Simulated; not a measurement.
Nudged elastic band run: B$_{16}$CN$_{16}$O$_{2}$

Input:

```yaml
crystal:
  lattice:
    - [10.04, 0.0, 0.0]
    - [-5.02, 8.694895, 0.0]
    - [0.0, 0.0, 12.0]
  atoms:
    - { symbol: B, position: [-0.00486046, 0.00249212, 0.07743267] }
    - { symbol: "N", position: [0.16179345, 0.08585529, 0.07739043] }
    - { symbol: B, position: [-0.00488805, 0.25253127, 0.07766279] }
    - { symbol: "N", position: [0.16181274, 0.33587039, 0.07772927] }
    - { symbol: B, position: [-0.00488464, 0.50252891, 0.07721579] }
    - { symbol: "N", position: [0.1618214, 0.58586044, 0.07709306] }
    - { symbol: B, position: [-0.00485627, 0.75248567, 0.07693372] }
    - { symbol: "N", position: [0.16179338, 0.83584877, 0.07678692] }
    - { symbol: B, position: [0.24515309, 0.00250509, 0.07699866] }
    - { symbol: "N", position: [0.41179974, 0.08585348, 0.07681249] }
    - { symbol: B, position: [0.24516716, 0.25251504, 0.0774721] }
    - { symbol: "N", position: [0.4118139, 0.33587252, 0.07707512] }
    - { symbol: B, position: [0.24505068, 0.50250883, 0.07741497] }
    - { symbol: "N", position: [0.41185593, 0.58591365, 0.07748917] }
    - { symbol: B, position: [0.24515051, 0.75256628, 0.0764288] }
    - { symbol: "N", position: [0.41177155, 0.83587021, 0.0753199] }
    - { symbol: B, position: [0.49508796, 0.00250102, 0.0764428] }
    - { symbol: "N", position: [0.66178599, 0.08582158, 0.07705386] }
    - { symbol: B, position: [0.49515787, 0.25250718, 0.07697649] }
    - { symbol: "N", position: [0.6618023, 0.33584037, 0.07682922] }
    - { symbol: B, position: [0.49526742, 0.50247561, 0.07673424] }
    - { symbol: "N", position: [0.66181698, 0.58582753, 0.07565639] }
    - { symbol: B, position: [0.49500715, 0.75264171, 0.07615968] }
    - { symbol: "N", position: [0.66173979, 0.83578042, 0.07740035] }
    - { symbol: B, position: [0.74512718, 0.00259294, 0.07738992] }
    - { symbol: "N", position: [0.91177293, 0.08583055, 0.07770181] }
    - { symbol: B, position: [0.74510603, 0.25251927, 0.07721318] }
    - { symbol: "N", position: [0.91180095, 0.33584324, 0.07745033] }
    - { symbol: B, position: [0.74513186, 0.50249995, 0.07649589] }
    - { symbol: "N", position: [0.91180338, 0.58584236, 0.07681438] }
    - { symbol: B, position: [0.74516173, 0.75236889, 0.07664107] }
    - { symbol: "N", position: [0.91177726, 0.83583237, 0.07703625] }
    - { symbol: C, position: [0.53710172, 0.70959907, 0.34821673] }
    - { symbol: O, position: [0.47783631, 0.78464644, 0.34950156] }
    - { symbol: O, position: [0.59631941, 0.63450471, 0.34736219] }
basis:
  ecutwfc: 420.0
kpoints:
  mp_grid: { grid: [1, 1, 1] }
hamiltonian:
  xc: pbe
  dispersion: d3bj
scf:
  occupations: { method: fermi_dirac, width: 0.02 }
  lower_state_search: "off"
neb:
  images: 7
  f_tol: 0.03
  initial_path: idpp
  max_iterations: 71
  final_atoms:
    - { symbol: B, position: [-0.00483827, 0.00236889, 0.07664107] }
    - { symbol: "N", position: [0.16177726, 0.08583237, 0.07703625] }
    - { symbol: B, position: [-0.00487282, 0.25259294, 0.07738992] }
    - { symbol: "N", position: [0.16177293, 0.33583055, 0.07770181] }
    - { symbol: B, position: [-0.00489397, 0.50251927, 0.07721318] }
    - { symbol: "N", position: [0.16180095, 0.58584324, 0.07745033] }
    - { symbol: B, position: [-0.00486814, 0.75249995, 0.07649589] }
    - { symbol: "N", position: [0.16180338, 0.83584236, 0.07681438] }
    - { symbol: B, position: [0.24514373, 0.00248567, 0.07693372] }
    - { symbol: "N", position: [0.41179338, 0.08584877, 0.07678692] }
    - { symbol: B, position: [0.24513954, 0.25249212, 0.07743267] }
    - { symbol: "N", position: [0.41179345, 0.33585529, 0.07739043] }
    - { symbol: B, position: [0.24511195, 0.50253127, 0.07766279] }
    - { symbol: "N", position: [0.41181274, 0.58587039, 0.07772927] }
    - { symbol: B, position: [0.24511536, 0.75252891, 0.07721579] }
    - { symbol: "N", position: [0.4118214, 0.83586044, 0.07709306] }
    - { symbol: B, position: [0.49515051, 0.00256628, 0.0764288] }
    - { symbol: "N", position: [0.66177155, 0.08587021, 0.0753199] }
    - { symbol: B, position: [0.49515309, 0.25250509, 0.07699866] }
    - { symbol: "N", position: [0.66179974, 0.33585348, 0.07681249] }
    - { symbol: B, position: [0.49516716, 0.50251504, 0.0774721] }
    - { symbol: "N", position: [0.6618139, 0.58587252, 0.07707512] }
    - { symbol: B, position: [0.49505068, 0.75250883, 0.07741497] }
    - { symbol: "N", position: [0.66185593, 0.83591365, 0.07748917] }
    - { symbol: B, position: [0.74500715, 0.00264171, 0.07615968] }
    - { symbol: "N", position: [0.91173979, 0.08578042, 0.07740035] }
    - { symbol: B, position: [0.74508796, 0.25250102, 0.0764428] }
    - { symbol: "N", position: [0.91178599, 0.33582158, 0.07705386] }
    - { symbol: B, position: [0.74515787, 0.50250718, 0.07697649] }
    - { symbol: "N", position: [0.9118023, 0.58584037, 0.07682922] }
    - { symbol: B, position: [0.74526742, 0.75247561, 0.07673424] }
    - { symbol: "N", position: [0.91181698, 0.83582753, 0.07565639] }
    - { symbol: C, position: [0.78710172, 0.95959907, 0.34821673] }
    - { symbol: O, position: [0.72783631, 1.03464644, 0.34950156] }
    - { symbol: O, position: [0.84631941, 0.88450471, 0.34736219] }
  order_check: true
```

Run as:

```bash
$ dft run input.yaml --threads 2 --pin off --max-ram 5120MiB --backend cpu --events-out ev --progress --plain --runs-dir out
```

Output, in part (warnings, iteration lines):

```
NEB end point (image 0): max|allowed force component| = 8.191e-3 eV/Å (the criterion of neb.relax_end_points is 1.000e-2)
NEB end point (image 8): max|allowed force component| = 8.191e-3 eV/Å (the criterion of neb.relax_end_points is 1.000e-2)
NEB iter   1: max|band force component| = 5.852e0 eV/Å  barrier→ = 0.4242 eV  barrier← = 0.4242 eV  Δτ_max = 0.2000 Å  (72 SCF iters)
NEB iter   2: max|band force component| = 2.098e0 eV/Å  barrier→ = 0.1724 eV  barrier← = 0.1724 eV  Δτ_max = 0.1963 Å  (56 SCF iters)
NEB iter   3: max|band force component| = 4.128e0 eV/Å  barrier→ = 0.7076 eV  barrier← = 0.7076 eV  Δτ_max = 0.0992 Å  (54 SCF iters)
NEB iter   4: max|band force component| = 2.424e0 eV/Å  barrier→ = 0.1862 eV  barrier← = 0.1862 eV  Δτ_max = 0.1002 Å  (49 SCF iters)
NEB iter   5: max|band force component| = 1.144e0 eV/Å  barrier→ = 0.0685 eV  barrier← = 0.0685 eV  Δτ_max = 0.0500 Å  (51 SCF iters)
NEB iter   6: max|band force component| = 1.071e0 eV/Å  barrier→ = 0.0178 eV  barrier← = 0.0178 eV  Δτ_max = 0.0500 Å  (50 SCF iters)
NEB iter   7: max|band force component| = 2.891e-1 eV/Å  barrier→ = 0.0003 eV  barrier← = 0.0003 eV  CI = image 5  Δτ_max = 0.0395 Å  (44 SCF iters)
NEB iter   8: max|band force component| = 4.889e-2 eV/Å  barrier→ = -0.0007 eV  barrier← = -0.0007 eV  CI = image 7  Δτ_max = 0.0869 Å  (40 SCF iters)
NEB iter   9: max|band force component| = 2.043e-2 eV/Å  barrier→ = -0.0004 eV  barrier← = -0.0004 eV  CI = image 7  CI's point: of a kind that is not told: the force calls were inconclusive, a negative curvature could not be distinguished from the path's own, the only one lies far off the path, or fixed occupations may fill a level only in part  Δτ_max = 0.0000 Å  (427 SCF iters)
```

It converged. The highest image is an end point: on this band no image between the ends rises above it. Inner images lie up to 0.004 eV below the lower end, so the ends aren't the lowest states on this path. Limits of this set-up: coarse k mesh, slab without dipole correction.

Final band:

```json
{"image": "0", "path coordinate (Å)": "0.00", "energy (eV)": "0.000"}
{"image": "1", "path coordinate (Å)": "0.54", "energy (eV)": "-0.001"}
{"image": "2", "path coordinate (Å)": "1.08", "energy (eV)": "-0.003"}
{"image": "3", "path coordinate (Å)": "1.62", "energy (eV)": "-0.004"}
{"image": "4", "path coordinate (Å)": "2.17", "energy (eV)": "-0.004"}
{"image": "5", "path coordinate (Å)": "2.71", "energy (eV)": "-0.004"}
{"image": "6", "path coordinate (Å)": "3.25", "energy (eV)": "-0.002"}
{"image": "7", "path coordinate (Å)": "3.79", "energy (eV)": "0.000"}
{"image": "8", "path coordinate (Å)": "4.17", "energy (eV)": "0.000"}
```

The run took 8 min on 2 threads of Arm Neoverse V2 (shared host), peak memory 1.6 GiB.
